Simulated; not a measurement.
Someone proposes this structure and relaxes it. [OH3]+, start shape: trigonal planar.

```xyz
4

O      0.0000     0.0000     0.0000
H      1.0034     0.0000     0.0000
H     -0.5017     0.8689     0.0000
H     -0.5017    -0.8689     0.0000
```
Charge +1, spin multiplicity 1.

Describe the outcome of relaxing it with Hartree-Fock/def2-TZVP, restricted.

After 5 energy evaluations the energy has fallen by 3.61 kcal/mol and the intended bonds are there, in a shape that is trigonal planar. The end point (D3h): first-order saddle, 596i cm⁻¹. The lowest imaginary mode moves mainly H2, H3, H4. The symmetry of the start probably held the run here.
Followed downhill from there, the structure relaxes by a further 1.04 kcal/mol and now the bonds are those of the previous point, in a shape that is pyramidal, angles summing to 343° (now against before: another conformation or arrangement). The end point (C3v): minimum.

Final geometry:
```xyz
4

O      0.0000     0.0000     0.0350
H      0.9325     0.0000    -0.1991
H     -0.4663     0.8076    -0.1991
H     -0.4663    -0.8076    -0.1991
```

Bonds are judged by distance (1.2 times the sum of covalent radii, 1.32 for bridging hydrogen, 1.5 where pieces are held stiffly; atoms across a flat four-ring of two O, N, S or halogen bridges, and doubly bridged s-block atoms, are not joined).
